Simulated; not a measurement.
Problem. Coulomb parameter of the 5f shell of the curium ion Cm2+ in the model configuration [Rn] 5f6 6d2, as a second difference U = [E(n + 0.25) + E(n - 0.25) - 2 E(n)] / (0.25)^2 with all orbitals relaxed. "Bare": the charge of the atom changes with n. "Screened": the 6d shell takes up the change at fixed total charge, which measures U(5f,5f) + U(6d,6d) - 2 U(5f,6d). All-electron calculation, scalar-relativistic Kohn-Sham, SCAN, spin-unpolarised, spherical densities, finite nucleus; meta-GGA in the generalised Kohn-Sham scheme; Fermi nuclear charge, rms radius 5.8153 fm. Program: a radial shooting solver on a logarithmic mesh with Libxc functionals. Estimate both.

Solution. U(bare) = 13.655 eV, U(screened by 6d) = 2.815 eV, against the Slater integral F0(5f,5f) = 21.128 eV with frozen orbitals.

Run times: 5 timed runs behind this took 0.12 to 0.14 s of wall time each (median 0.12 s), on one thread (processor not recorded).
